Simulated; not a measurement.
# Molecular dynamics of FGeH₇O₂Si

Input file:

```yaml
crystal:
  periodic: [false, false, false]
  atoms:
    - { symbol: Ge, position_ang: [-0.234512, -0.062049, 0.012081] }
    - { symbol: O, position_ang: [0.106901, 0.33185, 1.889283] }
    - { symbol: H, position_ang: [-0.620448, 0.471752, 2.509694] }
    - { symbol: F, position_ang: [1.186739, 0.128116, -0.938764] }
    - { symbol: H, position_ang: [-1.060711, 1.178987, -0.261641] }
    - { symbol: O, position_ang: [-1.301352, -1.382797, -0.364917] }
    - { symbol: H, position_ang: [-0.885891, -2.245506, -0.325734] }
    - { symbol: Si, position_ang: [1.519848, -2.269179, 1.144029] }
    - { symbol: H, position_ang: [1.011557, -3.089816, -0.005936] }
    - { symbol: H, position_ang: [2.978154, -2.110262, 0.898819] }
    - { symbol: H, position_ang: [1.384318, -3.198804, 2.308081] }
    - { symbol: H, position_ang: [0.639995, -0.604195, 1.952406] }
basis:
  gaussian: { orbitals: def2-SVP }
hamiltonian:
  xc: { name: BHLYP }
md:
  timestep: 0.5
  n_steps: 200
  ensemble: nve
  temperature: 100.0
  initial_velocities: maxwell_boltzmann
  seed: 10079
```

Command:

```bash
$ dft run input.yaml --threads 4 --pin off --max-ram 5120MiB --backend cpu --events-out ev --progress --plain --runs-dir out
```

It starts at the highest image of a converged band. Of that band: A structure lower than the first end lies on the path between it and the top, so the climb from that side starts below the end, which may itself be a saddle point or a shallow side well. Neighbouring images differ by up to 2.8 eV, so the band resolves the path poorly. A vibrational analysis at the climbing image gives one clearly imaginary mode, 730i cm⁻¹: a first-order saddle point.

Output, in part (one step line in 4, the closing report, with atoms numbered from 0):

```
md step     0: t =     0.00 fs  T =   100.0 K  F+E_penalty+E_count = -71301.25119273 eV  E_kin = 0.129260 eV  conserved = -71301.12193273 eV  (28 SCF iters)
md step     4: t =     2.00 fs  T =    79.8 K  F+E_penalty+E_count = -71301.22456573 eV  E_kin = 0.103089 eV  conserved = -71301.12147698 eV  (25 SCF iters)
md step     8: t =     4.00 fs  T =    65.8 K  F+E_penalty+E_count = -71301.20675663 eV  E_kin = 0.085099 eV  conserved = -71301.12165777 eV  (26 SCF iters)
md step    12: t =     6.00 fs  T =    54.8 K  F+E_penalty+E_count = -71301.19224416 eV  E_kin = 0.070781 eV  conserved = -71301.12146278 eV  (27 SCF iters)
md step    16: t =     8.00 fs  T =    58.3 K  F+E_penalty+E_count = -71301.19716923 eV  E_kin = 0.075365 eV  conserved = -71301.12180446 eV  (34 SCF iters)
md step    20: t =    10.00 fs  T =    43.9 K  F+E_penalty+E_count = -71301.17813165 eV  E_kin = 0.056766 eV  conserved = -71301.12136548 eV  (26 SCF iters)
md step    24: t =    12.00 fs  T =    61.2 K  F+E_penalty+E_count = -71301.20079470 eV  E_kin = 0.079143 eV  conserved = -71301.12165151 eV  (25 SCF iters)
md step    28: t =    14.00 fs  T =    82.4 K  F+E_penalty+E_count = -71301.22816823 eV  E_kin = 0.106482 eV  conserved = -71301.12168662 eV  (34 SCF iters)
md step    32: t =    16.00 fs  T =    89.0 K  F+E_penalty+E_count = -71301.23668497 eV  E_kin = 0.115006 eV  conserved = -71301.12167864 eV  (26 SCF iters)
md step    36: t =    18.00 fs  T =    90.4 K  F+E_penalty+E_count = -71301.23830042 eV  E_kin = 0.116875 eV  conserved = -71301.12142496 eV  (26 SCF iters)
md step    40: t =    20.00 fs  T =   117.5 K  F+E_penalty+E_count = -71301.27367379 eV  E_kin = 0.151879 eV  conserved = -71301.12179468 eV  (33 SCF iters)
md step    44: t =    22.00 fs  T =   129.1 K  F+E_penalty+E_count = -71301.28851091 eV  E_kin = 0.166907 eV  conserved = -71301.12160427 eV  (33 SCF iters)
md step    48: t =    24.00 fs  T =   145.0 K  F+E_penalty+E_count = -71301.30911315 eV  E_kin = 0.187447 eV  conserved = -71301.12166652 eV  (34 SCF iters)
md step    52: t =    26.00 fs  T =   161.0 K  F+E_penalty+E_count = -71301.32983705 eV  E_kin = 0.208151 eV  conserved = -71301.12168618 eV  (34 SCF iters)
md step    56: t =    28.00 fs  T =   182.0 K  F+E_penalty+E_count = -71301.35667703 eV  E_kin = 0.235243 eV  conserved = -71301.12143436 eV  (28 SCF iters)
md step    60: t =    30.00 fs  T =   232.2 K  F+E_penalty+E_count = -71301.42214539 eV  E_kin = 0.300204 eV  conserved = -71301.12194169 eV  (34 SCF iters)
md step    64: t =    32.00 fs  T =   264.9 K  F+E_penalty+E_count = -71301.46371265 eV  E_kin = 0.342464 eV  conserved = -71301.12124904 eV  (35 SCF iters)
md step    68: t =    34.00 fs  T =   344.5 K  F+E_penalty+E_count = -71301.56728878 eV  E_kin = 0.445274 eV  conserved = -71301.12201513 eV  (33 SCF iters)
md step    72: t =    36.00 fs  T =   398.2 K  F+E_penalty+E_count = -71301.63617139 eV  E_kin = 0.514692 eV  conserved = -71301.12147950 eV  (33 SCF iters)
md step    76: t =    38.00 fs  T =   468.8 K  F+E_penalty+E_count = -71301.72783675 eV  E_kin = 0.605924 eV  conserved = -71301.12191237 eV  (33 SCF iters)
md step    80: t =    40.00 fs  T =   519.7 K  F+E_penalty+E_count = -71301.79313773 eV  E_kin = 0.671766 eV  conserved = -71301.12137158 eV  (34 SCF iters)
md step    84: t =    42.00 fs  T =   609.2 K  F+E_penalty+E_count = -71301.90940777 eV  E_kin = 0.787515 eV  conserved = -71301.12189267 eV  (33 SCF iters)
md step    88: t =    44.00 fs  T =   688.9 K  F+E_penalty+E_count = -71302.01214723 eV  E_kin = 0.890508 eV  conserved = -71301.12163956 eV  (33 SCF iters)
md step    92: t =    46.00 fs  T =   769.8 K  F+E_penalty+E_count = -71302.11685203 eV  E_kin = 0.995080 eV  conserved = -71301.12177247 eV  (34 SCF iters)
md step    96: t =    48.00 fs  T =   845.2 K  F+E_penalty+E_count = -71302.21416481 eV  E_kin = 1.092480 eV  conserved = -71301.12168485 eV  (33 SCF iters)
md step   100: t =    50.00 fs  T =   929.6 K  F+E_penalty+E_count = -71302.32332247 eV  E_kin = 1.201631 eV  conserved = -71301.12169173 eV  (33 SCF iters)
md step   104: t =    52.00 fs  T =  1019.2 K  F+E_penalty+E_count = -71302.43924355 eV  E_kin = 1.317459 eV  conserved = -71301.12178415 eV  (32 SCF iters)
md step   108: t =    54.00 fs  T =  1099.3 K  F+E_penalty+E_count = -71302.54261050 eV  E_kin = 1.420951 eV  conserved = -71301.12165951 eV  (28 SCF iters)
md step   112: t =    56.00 fs  T =  1187.5 K  F+E_penalty+E_count = -71302.65685625 eV  E_kin = 1.534974 eV  conserved = -71301.12188255 eV  (33 SCF iters)
md step   116: t =    58.00 fs  T =  1262.7 K  F+E_penalty+E_count = -71302.75391355 eV  E_kin = 1.632208 eV  conserved = -71301.12170508 eV  (33 SCF iters)
md step   120: t =    60.00 fs  T =  1330.1 K  F+E_penalty+E_count = -71302.84118826 eV  E_kin = 1.719281 eV  conserved = -71301.12190729 eV  (34 SCF iters)
md step   124: t =    62.00 fs  T =  1375.8 K  F+E_penalty+E_count = -71302.89997236 eV  E_kin = 1.778366 eV  conserved = -71301.12160678 eV  (34 SCF iters)
md step   128: t =    64.00 fs  T =  1438.6 K  F+E_penalty+E_count = -71302.98152289 eV  E_kin = 1.859540 eV  conserved = -71301.12198242 eV  (33 SCF iters)
md step   132: t =    66.00 fs  T =  1469.9 K  F+E_penalty+E_count = -71303.02185397 eV  E_kin = 1.899944 eV  conserved = -71301.12190949 eV  (34 SCF iters)
md step   136: t =    68.00 fs  T =  1459.3 K  F+E_penalty+E_count = -71303.00831491 eV  E_kin = 1.886256 eV  conserved = -71301.12205872 eV  (34 SCF iters)
md step   140: t =    70.00 fs  T =  1407.7 K  F+E_penalty+E_count = -71302.94139674 eV  E_kin = 1.819623 eV  conserved = -71301.12177364 eV  (33 SCF iters)
md step   144: t =    72.00 fs  T =  1358.2 K  F+E_penalty+E_count = -71302.87760589 eV  E_kin = 1.755655 eV  conserved = -71301.12195084 eV  (34 SCF iters)
md step   148: t =    74.00 fs  T =  1289.7 K  F+E_penalty+E_count = -71302.78886928 eV  E_kin = 1.667004 eV  conserved = -71301.12186534 eV  (33 SCF iters)
md step   152: t =    76.00 fs  T =  1201.0 K  F+E_penalty+E_count = -71302.67431435 eV  E_kin = 1.552446 eV  conserved = -71301.12186854 eV  (33 SCF iters)
md step   156: t =    78.00 fs  T =  1105.6 K  F+E_penalty+E_count = -71302.55073836 eV  E_kin = 1.429079 eV  conserved = -71301.12165939 eV  (33 SCF iters)
md step   160: t =    80.00 fs  T =  1043.8 K  F+E_penalty+E_count = -71302.47075436 eV  E_kin = 1.349180 eV  conserved = -71301.12157424 eV  (28 SCF iters)
md step   164: t =    82.00 fs  T =  1028.2 K  F+E_penalty+E_count = -71302.45066455 eV  E_kin = 1.329008 eV  conserved = -71301.12165683 eV  (32 SCF iters)
md step   168: t =    84.00 fs  T =  1048.4 K  F+E_penalty+E_count = -71302.47668018 eV  E_kin = 1.355138 eV  conserved = -71301.12154185 eV  (32 SCF iters)
md step   172: t =    86.00 fs  T =  1112.0 K  F+E_penalty+E_count = -71302.55919757 eV  E_kin = 1.437354 eV  conserved = -71301.12184379 eV  (32 SCF iters)
md step   176: t =    88.00 fs  T =  1188.7 K  F+E_penalty+E_count = -71302.65814668 eV  E_kin = 1.536479 eV  conserved = -71301.12166726 eV  (32 SCF iters)
md step   180: t =    90.00 fs  T =  1285.9 K  F+E_penalty+E_count = -71302.78405534 eV  E_kin = 1.662135 eV  conserved = -71301.12192001 eV  (32 SCF iters)
md step   184: t =    92.00 fs  T =  1378.9 K  F+E_penalty+E_count = -71302.90390289 eV  E_kin = 1.782314 eV  conserved = -71301.12158849 eV  (32 SCF iters)
md step   188: t =    94.00 fs  T =  1487.4 K  F+E_penalty+E_count = -71303.04473340 eV  E_kin = 1.922571 eV  conserved = -71301.12216286 eV  (32 SCF iters)
md step   192: t =    96.00 fs  T =  1551.8 K  F+E_penalty+E_count = -71303.12757053 eV  E_kin = 2.005808 eV  conserved = -71301.12176245 eV  (32 SCF iters)
md step   196: t =    98.00 fs  T =  1608.1 K  F+E_penalty+E_count = -71303.20073195 eV  E_kin = 2.078626 eV  conserved = -71301.12210589 eV  (28 SCF iters)
md step   200: t =   100.00 fs  T =  1624.8 K  F+E_penalty+E_count = -71303.22188433 eV  E_kin = 2.100211 eV  conserved = -71301.12167369 eV  (28 SCF iters)
Total energy: -71303.22207214 eV, -2620.3450800915 hartree
Atom 0 at     0.000720    -0.448912    -0.091035 Å, force     0.032287     0.944315     1.062439 eV/Å
Atom 1 at    -0.089544     0.879460     3.420253 Å, force     0.341424    -1.525163     0.461472 eV/Å
Atom 2 at    -0.039019     1.302567     2.587991 Å, force    -0.042557     0.802671    -0.807187 eV/Å
Atom 3 at     0.805026     0.252853    -1.431916 Å, force     0.867523     0.172653    -0.506904 eV/Å
Atom 4 at    -0.472178     0.798841     0.704068 Å, force     0.140985    -0.410978    -0.089188 eV/Å
Atom 5 at    -1.438100    -1.000812    -0.847823 Å, force    -1.219885    -0.343213    -0.012977 eV/Å
Atom 6 at    -1.401385    -1.767686    -1.400029 Å, force     0.050262    -0.369885    -0.259817 eV/Å
Atom 7 at     1.379242    -2.036668     1.053112 Å, force     0.603005    -0.511362    -0.526257 eV/Å
Atom 8 at     1.121569    -3.428473     0.553700 Å, force    -0.114256     0.349586     0.093881 eV/Å
Atom 9 at     2.782959    -1.713804     0.681426 Å, force    -0.105913     0.058499    -0.002432 eV/Å
Atom 10 at     1.287842    -2.001551     2.512396 Å, force    -0.282926     0.130201     0.246949 eV/Å
Atom 11 at    -0.381741     1.503325     4.058995 Å, force    -0.269949     0.702676     0.340020 eV/Å
Dipole moment:    -0.008574    -0.136448     0.317481 e Å
```

All steps were run. The conserved energy stayed within 0.057 meV per atom of its start (net change 0.022 meV per atom), so the integration is sound. The kinetic energy rose, since the run started high on the potential surface and went downhill. It ends in pieces (FGeH5OSi + H2O), so much of that is their flight and rotation, not heat. A run of 0.1 ps of so small a system gives no equilibrium averages. The orbitals stay closed-shell, which can raise the energy where a bond breaks towards radicals; this wasn't checked here.

Between its relaxed ends the band would form Ge1–Si8, O2–H12 and break Ge1–O2, Si8–H12. These pairs go: Ge1–Si8 3.04 → 2.39 Å, O2–H12 1.08 → 0.94 Å, Ge1–O2 1.95 → 3.76 Å, Si8–H12 2.05 → 4.97 Å. In the last frame they stand as after the step (other bonds may differ from the relaxed reactants and products). It ends as FGeH5OSi + H2O. Pairs count as bonded within 1.25 times the sum of covalent radii (0.12 Å more for H–H).

Last frame:

```xyz
12
Properties=species:S:1:pos:R:3
Ge 0.001 -0.449 -0.091
O -0.089 0.879 3.420
H -0.039 1.303 2.588
F 0.805 0.253 -1.432
H -0.472 0.799 0.704
O -1.438 -1.001 -0.848
H -1.401 -1.768 -1.400
Si 1.379 -2.037 1.053
H 1.122 -3.429 0.554
H 2.783 -1.714 0.681
H 1.288 -2.002 2.512
H -0.382 1.503 4.059
```

Run time: 3 min on 4 threads of AMD EPYC 9R45 96-Core Processor (Zen 5) (shared host), peak memory 0.35 GiB.
